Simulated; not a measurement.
The indium ion In2+, configuration [Kr] 4d10 5s0.75 5p0.25 (fractional occupations, a model configuration). All-electron calculation, scalar-relativistic Kohn-Sham, SOGGA, spin-polarised, spherical densities, finite nucleus; open shells are filled with parallel spins first (spin-orbit coupling, left out, can overturn this in heavy ions); Fermi nuclear charge, rms radius 4.6156 fm. Program: a radial shooting solver on a logarithmic mesh with Libxc functionals.

Unscreened Slater integrals over Kohn-Sham orbitals (cm^-1). They are taken over the spin-up orbitals.

integral    value
F0(5p,5p)   70268
F2(5p,5p)   38028
F0(5p,5s)   76339
G1(5p,5s)   50020
F0(5p,4d)   87649
F2(5p,4d)   24460
G1(5p,4d)  9401.4
G3(5p,4d)  8050.8
F0(5p,4p)   89651
F2(5p,4p)   19029
G0(5p,4p)  3707.9
G2(5p,4p)  4696.0
F0(5s,5s)   84949
F0(5s,4d)  103230
G2(5s,4d)   15827
F0(5s,4p)  106400
G1(5s,4p)  7041.7
F0(4d,4d)  170330
F2(4d,4d)   84816
F4(4d,4d)   55530
F0(4d,4p)  188750
F2(4d,4p)   93628
G1(4d,4p)  118380
G3(4d,4p)   72496
F0(4p,4p)  214160
F2(4p,4p)  112140

Derived for the open shells (J is the average intra-shell exchange parameter used in DFT+U). 5p: J = F2/5 = 7606 cm^-1.

Timing: the calculation behind this took 0.23 s of wall time on one thread (processor not recorded).
